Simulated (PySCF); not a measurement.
C5H12Si.
Atom-mapped SMILES: `[CH3:1][C@H:2]1[CH2:3][C@@H:4]([SiH3:5])[CH2:6]1` (hydrogens: H7, H8, H9 on C1; H10 on C2; H11, H12 on C3; H13 on C4; H14, H15, H16 on Si5; H17, H18 on C6)

The same species was optimised twice, with GFN2-xTB and with PBE0-D3(BJ)/def2-SVP (PySCF), and the same property calculations (PySCF, gas phase) were run on both structures.

```json
{"coordinate": "C4–Si5 (Å)", "GFN2-xTB": "1.896", "PBE0-D3(BJ)/def2-SVP": "1.881", "change": "-0.015"}
{"coordinate": "C4–C6 (Å)", "GFN2-xTB": "1.543", "PBE0-D3(BJ)/def2-SVP": "1.550", "change": "+0.007"}
{"coordinate": "C3–C4 (Å)", "GFN2-xTB": "1.542", "PBE0-D3(BJ)/def2-SVP": "1.549", "change": "+0.007"}
{"coordinate": "C1–C2 (Å)", "GFN2-xTB": "1.518", "PBE0-D3(BJ)/def2-SVP": "1.512", "change": "-0.006"}
{"coordinate": "C2–C6 (Å)", "GFN2-xTB": "1.538", "PBE0-D3(BJ)/def2-SVP": "1.543", "change": "+0.005"}
{"coordinate": "C2–C3 (Å)", "GFN2-xTB": "1.538", "PBE0-D3(BJ)/def2-SVP": "1.543", "change": "+0.005"}
{"coordinate": "C1–C2–C3 (°)", "GFN2-xTB": "116.4", "PBE0-D3(BJ)/def2-SVP": "119.4", "change": "+3.0"}
{"coordinate": "C1–C2–C6 (°)", "GFN2-xTB": "116.5", "PBE0-D3(BJ)/def2-SVP": "119.5", "change": "+3.0"}
{"coordinate": "C3–C4–Si5 (°)", "GFN2-xTB": "117.2", "PBE0-D3(BJ)/def2-SVP": "119.3", "change": "+2.1"}
{"coordinate": "Si5–C4–C6 (°)", "GFN2-xTB": "117.5", "PBE0-D3(BJ)/def2-SVP": "119.4", "change": "+1.9"}
{"coordinate": "C3–C4–C6 (°)", "GFN2-xTB": "89.2", "PBE0-D3(BJ)/def2-SVP": "87.8", "change": "-1.4"}
{"coordinate": "C3–C2–C6 (°)", "GFN2-xTB": "89.6", "PBE0-D3(BJ)/def2-SVP": "88.3", "change": "-1.3"}
{"coordinate": "C2–C6–C4 (°)", "GFN2-xTB": "89.8", "PBE0-D3(BJ)/def2-SVP": "88.8", "change": "-1.0"}
{"coordinate": "C2–C3–C4 (°)", "GFN2-xTB": "89.8", "PBE0-D3(BJ)/def2-SVP": "88.8", "change": "-1.0"}
```

Rotational constants: A = 5996, B = 1524, C = 1502 MHz (GFN2-xTB) against A = 7044, B = 1428, C = 1364 MHz (PBE0-D3(BJ)/def2-SVP). Point groups within 0.08 Å: Cs and Cs.

On the GFN2-xTB structure: lowest singlet, TDDFT (eV) 7.42 [CAM-B3LYP/def2-SVPD]; lowest triplet, Tamm–Dancoff (eV) 7.12 [CAM-B3LYP/def2-SVPD]; isotropic polarisability (au) 84.3 [CAM-B3LYP/def2-SVPD]; HOMO (eV) -9.06 [CAM-B3LYP/def2-SVPD]; LUMO (eV) 1.28 [CAM-B3LYP/def2-SVPD]; dipole (D) 0.86 [CAM-B3LYP/def2-SVPD]; HOMO (eV) -7.73 [PBE0/pcSseg-1]; LUMO (eV) 0.94 [PBE0/pcSseg-1]; dipole (D) 0.87 [PBE0/pcSseg-1]; GIAO shielding of C1 (ppm) 160.9 [PBE0/pcSseg-1]; GIAO shielding of C2 (ppm) 155.8 [PBE0/pcSseg-1]; GIAO shielding of C3/C6 (mean) (ppm) 153.6 [PBE0/pcSseg-1]; GIAO shielding of C4 (ppm) 176.9 [PBE0/pcSseg-1]; GIAO shielding of Si5 (ppm) 412.8 [PBE0/pcSseg-1].

Question: What do these properties become on the PBE0-D3(BJ)/def2-SVP structure?

Answer: 
```json
{"property": "lowest singlet, TDDFT (eV)", "level": "CAM-B3LYP/def2-SVPD", "on GFN2-xTB": "7.42", "on PBE0-D3(BJ)/def2-SVP": "7.56", "change": "+0.14"}
{"property": "lowest triplet, Tamm–Dancoff (eV)", "level": "CAM-B3LYP/def2-SVPD", "on GFN2-xTB": "7.12", "on PBE0-D3(BJ)/def2-SVP": "7.29", "change": "+0.17"}
{"property": "isotropic polarisability (au)", "level": "CAM-B3LYP/def2-SVPD", "on GFN2-xTB": "84.3", "on PBE0-D3(BJ)/def2-SVP": "86.9", "change": "+2.6"}
{"property": "HOMO (eV)", "level": "CAM-B3LYP/def2-SVPD", "on GFN2-xTB": "-9.06", "on PBE0-D3(BJ)/def2-SVP": "-9.20", "change": "-0.14"}
{"property": "LUMO (eV)", "level": "CAM-B3LYP/def2-SVPD", "on GFN2-xTB": "1.28", "on PBE0-D3(BJ)/def2-SVP": "1.27", "change": "-0.01"}
{"property": "dipole (D)", "level": "CAM-B3LYP/def2-SVPD", "on GFN2-xTB": "0.86", "on PBE0-D3(BJ)/def2-SVP": "1.08", "change": "+0.22"}
{"property": "energy, GFN2-xTB geometry as zero (kcal/mol)", "level": "CAM-B3LYP/def2-SVPD", "on GFN2-xTB": "0.0", "on PBE0-D3(BJ)/def2-SVP": "-1.8", "change": "-1.8"}
{"property": "HOMO (eV)", "level": "PBE0/pcSseg-1", "on GFN2-xTB": "-7.73", "on PBE0-D3(BJ)/def2-SVP": "-7.88", "change": "-0.15"}
{"property": "LUMO (eV)", "level": "PBE0/pcSseg-1", "on GFN2-xTB": "0.94", "on PBE0-D3(BJ)/def2-SVP": "1.00", "change": "+0.06"}
{"property": "dipole (D)", "level": "PBE0/pcSseg-1", "on GFN2-xTB": "0.87", "on PBE0-D3(BJ)/def2-SVP": "1.11", "change": "+0.24"}
{"property": "energy, GFN2-xTB geometry as zero (kcal/mol)", "level": "PBE0/pcSseg-1", "on GFN2-xTB": "0.0", "on PBE0-D3(BJ)/def2-SVP": "-1.9", "change": "-1.9"}
{"property": "GIAO shielding of C1 (ppm)", "level": "PBE0/pcSseg-1", "on GFN2-xTB": "160.9", "on PBE0-D3(BJ)/def2-SVP": "161.3", "change": "+0.4"}
{"property": "GIAO shielding of C2 (ppm)", "level": "PBE0/pcSseg-1", "on GFN2-xTB": "155.8", "on PBE0-D3(BJ)/def2-SVP": "149.5", "change": "-6.3"}
{"property": "GIAO shielding of C3/C6 (mean) (ppm)", "level": "PBE0/pcSseg-1", "on GFN2-xTB": "153.6", "on PBE0-D3(BJ)/def2-SVP": "148.8", "change": "-4.8"}
{"property": "GIAO shielding of C4 (ppm)", "level": "PBE0/pcSseg-1", "on GFN2-xTB": "176.9", "on PBE0-D3(BJ)/def2-SVP": "171.5", "change": "-5.4"}
{"property": "GIAO shielding of Si5 (ppm)", "level": "PBE0/pcSseg-1", "on GFN2-xTB": "412.8", "on PBE0-D3(BJ)/def2-SVP": "412.0", "change": "-0.8"}
```

The heavy atoms differ by 0.178 Å rms after alignment. Among bonds between heavy atoms C4–Si5 changes most (-0.015 Å). Changes are differences of the printed values. Neither structure is proved a minimum here.

Wall-clock times with 18 atoms in the input: PBE0/pcSseg-1 NMR shielding (2 runs), 22 to 49 s each; PBE0-D3(BJ)/def2-SVP geometry optimisation, 91 s; TDDFT CAM-B3LYP/def2-SVPD (2 runs), 53 s to 3.8 min each. They ran on one thread of Arm Neoverse N1 or Arm Neoverse V1 (where recorded). The times give a sense of scale, and aren't a controlled comparison. Some hosts were shared, so the times are rough.
